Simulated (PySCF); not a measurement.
# ²⁹Si chemical shifts

Fast rotation and ring inversion assumed for equivalent nuclei, one computed conformer, in vacuum, no relativistic terms. GFN2-xTB structure; PBE0/pcSseg-1 with gauge-including orbitals; PySCF 2.14.0 with density-fitted response routines.

Shieldings were converted by a linear fit to measured shifts: ²⁹Si: δ = 279.94 − 0.822σ (rms 8.9 ppm, 72 shifts, 25.8 ppm with the 6 outliers that the fit left out vs TMS, solution or neat liquid). A few per cent of atoms miss by over 2 rms, more outside the fitted compound classes.

Q: Give the ²⁹Si shifts of `F/C(=C\[SiH3])[SiH2]P`, `C[SiH](C)CCC#CCCl`, `CCC[Si@H]1CC[SiH2]N1`.

A: 
```
                                                   compound                                             environment  δ (ppm)
               [F:1]/[C:2](=[CH:3]\[SiH3:4])[SiH2:5][PH2:6]                        Si5: silicon bonded to C, P, 2 H    -55.5
               [F:1]/[C:2](=[CH:3]\[SiH3:4])[SiH2:5][PH2:6]                           Si4: silicon bonded to C, 3 H    -82.5
                                          C[SiH](C)CCC#CCCl                                silicon bonded to 3 C, H    -20.2
[CH3:1][CH2:2][CH2:3][Si@H:4]1[CH2:5][CH2:6][SiH2:7][NH:8]1  Si4: silicon bonded to 2 C, N, H, in a 5-membered ring     -6.1
[CH3:1][CH2:2][CH2:3][Si@H:4]1[CH2:5][CH2:6][SiH2:7][NH:8]1  Si7: silicon bonded to C, N, 2 H, in a 5-membered ring    -27.0
```

Q: Match the shifts -27.3, -40.5, -60.7 ppm to `C=C[SiH2][C@@](C)(Cl)C1CC1`, `N#C[C@@H]1CCN[SiH2]OC1`, `CCc1pccc([SiH3])p1`.

A: -27.3: N#C[C@@H]1CCN[SiH2]OC1 (silicon bonded to N, O, 2 H, in a 7-membered ring); -40.5: C=C[SiH2][C@@](C)(Cl)C1CC1 (silicon bonded to 2 C, 2 H); -60.7: CCc1pccc([SiH3])p1 (silicon bonded to C, 3 H).

Run times: 6 timed runs behind this (PBE0/pcSseg-1 NMR shielding; inputs of 14 to 23 atoms) took 44 s to 2.1 min of wall time each (median 87 s), on one thread of various Arm Neoverse and Intel Xeon processors (where recorded). Some hosts were shared, so the times are rough.
